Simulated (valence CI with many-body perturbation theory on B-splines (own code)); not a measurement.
Og CIV: electric-dipole lines

Calculated by relativistic CI+MBPT: five valence electrons over a frozen Dirac-Fock core [Ne], a basis of 9 s, 9 p, 8 d, 6 f, 3 g, 1 h functions for each j, with the one-electron correlation potential Σ1 (screened to all orders), the two-electron term Σ2, the three-electron term Σ3, Breit, model QED; selected single and double excitations, second order for the rest (own B-spline code, finite nucleus).

The last digits are not significant, and no measured levels were compared; by estimate large intervals hold to a few tenths of a per cent, small ones and those within an open d or f shell to about a per cent. Among the levels kept, up to 630 cm⁻¹ of a level comes from second order outside the variational space, and about a tenth of that is noise between levels of different J, which matters for small intervals. The start configuration was taken from a lighter ion of the sequence.

Lines 201 to 223 of 223 in falling wavelength, among levels below 46941 × 10³ cm⁻¹, chosen from the strongest by gf and those to the six lowest levels. Wavelengths and rates use the calculated energies. Electric multipoles are in the length gauge, E1 and E2 with the static RPA response of the core. Weak lines are less certain than strong ones. Lines between different terms over intervals too small for the method are left out, as are lines whose strength nearly cancels. The highest levels of a list are the least certain.

Levels are named by their leading jj configuration (3d3/2^4 stands for four electrons in 3d with j = 3/2), which in mixed levels can hold well under half, so a name can repeat and another be missing. Letters in brackets count levels of one name in rising energy.

| λ vac (Å) | Upper | Lower | A (s⁻¹) | S (a.u.) with core polarisation | S without |
| --- | --- | --- | --- | --- | --- |
| 2.715 | (3s^2 3p1/2 3p3/2 3d3/2) J=1/2 [b] | (3s^2 3p1/2^2 3p3/2) J=3/2 | 5.17e+14 | 1.02e-02 | 1.03e-02 |
| 2.712 | (3s^2 3p1/2 3d3/2^2) J=1/2 | (3s^2 3p1/2^2 3d3/2) J=3/2 | 4.73e+14 | 9.32e-03 | 9.42e-03 |
| 2.712 | (3s^2 3p1/2 3p3/2 3d3/2) J=3/2 [b] | (3s^2 3p1/2^2 3p3/2) J=3/2 | 7.61e+14 | 3.00e-02 | 3.03e-02 |
| 2.709 | (3s^2 3p1/2 3d3/2 3d5/2) J=3/2 [b] | (3s^2 3p1/2^2 3d5/2) J=5/2 | 5.89e+14 | 2.31e-02 | 2.34e-02 |
| 2.704 | (3s^2 3p1/2 3d3/2^2) J=3/2 | (3s^2 3p1/2^2 3d3/2) J=3/2 | 7.78e+14 | 3.04e-02 | 3.07e-02 |
| 2.434 | (3s 3p1/2^2 3p3/2 3d5/2) J=5/2 [a] | (3s^2 3p1/2^2 3d3/2) J=3/2 | 1.65e+06 | 7.06e-11 | 6.67e-11 |
| 2.423 | (3s 3p1/2^2 3p3/2 3d5/2) J=3/2 [a] | (3s^2 3p1/2^2 3d3/2) J=3/2 | 8.75e+11 | 2.46e-05 | 2.48e-05 |
| 2.404 | (3s 3p1/2^2 3p3/2 3d5/2) J=5/2 [b] | (3s^2 3p1/2^2 3d3/2) J=3/2 | 6.74e+08 | 2.77e-08 | 2.76e-08 |
| 2.404 | (3s 3p1/2^2 3p3/2 3d5/2) J=1/2 | (3s^2 3p1/2^2 3d3/2) J=3/2 | 2.38e+11 | 3.26e-06 | 3.28e-06 |
| 2.402 | (3s 3p1/2^2 3p3/2 3d5/2) J=3/2 [b] | (3s^2 3p1/2^2 3d3/2) J=3/2 | 3.62e+10 | 9.91e-07 | 1.00e-06 |
| 2.396 | (3s^2 3p1/2 3p3/2 3d5/2) J=3/2 [a] | (3s^2 3p1/2^2 3p3/2) J=3/2 | 3.93e+11 | 1.07e-05 | 1.08e-05 |
| 2.394 | (3s^2 3p1/2 3d3/2 3d5/2) J=5/2 [a] | (3s^2 3p1/2^2 3d3/2) J=3/2 | 1.28e+09 | 5.22e-08 | 5.34e-08 |
| 2.393 | (3s^2 3p1/2 3p3/2 3d5/2) J=5/2 [a] | (3s^2 3p1/2^2 3p3/2) J=3/2 | 8.65e+10 | 3.51e-06 | 3.55e-06 |
| 2.389 | (3s^2 3p1/2 3d3/2 3d5/2) J=3/2 [a] | (3s^2 3p1/2^2 3d3/2) J=3/2 | 1.75e+11 | 4.72e-06 | 4.78e-06 |
| 2.386 | (3s^2 3p1/2 3d3/2 3d5/2) J=1/2 | (3s^2 3p1/2^2 3d3/2) J=3/2 | 4.05e+09 | 5.42e-08 | 5.46e-08 |
| 2.382 | (3s^2 3p1/2 3p3/2 3d5/2) J=5/2 [b] | (3s^2 3p1/2^2 3p3/2) J=3/2 | 2.74e+10 | 1.10e-06 | 1.10e-06 |
| 2.370 | (3s^2 3p1/2 3p3/2 3d5/2) J=3/2 [b] | (3s^2 3p1/2^2 3p3/2) J=3/2 | 2.77e+11 | 7.29e-06 | 7.36e-06 |
| 2.369 | (3s^2 3p1/2 3p3/2 3d5/2) J=1/2 | (3s^2 3p1/2^2 3p3/2) J=3/2 | 6.91e+11 | 9.07e-06 | 9.15e-06 |
| 2.368 | (3s 3p1/2^2 3d3/2^2) J=3/2 | (3s^2 3p1/2^2 3p3/2) J=3/2 | 6.58e+09 | 1.73e-07 | 1.75e-07 |
| 2.359 | (3s 3p1/2^2 3d3/2^2) J=5/2 | (3s^2 3p1/2^2 3p3/2) J=3/2 | 3.36e+11 | 1.31e-05 | 1.32e-05 |
| 2.351 | (3s^2 3p1/2 3d3/2 3d5/2) J=5/2 [b] | (3s^2 3p1/2^2 3d3/2) J=3/2 | 3.13e+10 | 1.20e-06 | 1.21e-06 |
| 2.343 | (3s^2 3p1/2 3d3/2 3d5/2) J=3/2 [b] | (3s^2 3p1/2^2 3d3/2) J=3/2 | 9.59e+10 | 2.44e-06 | 2.46e-06 |
| 2.340 | (3s 3p1/2^2 3d3/2^2) J=1/2 | (3s^2 3p1/2^2 3p3/2) J=3/2 | 1.78e+09 | 2.25e-08 | 2.41e-08 |

Time and hardware: the run behind this needed 2.7 min (wall time) on one thread of Intel Xeon Platinum 8488C (Sapphire Rapids). The host was shared with other jobs, which can slow a run.
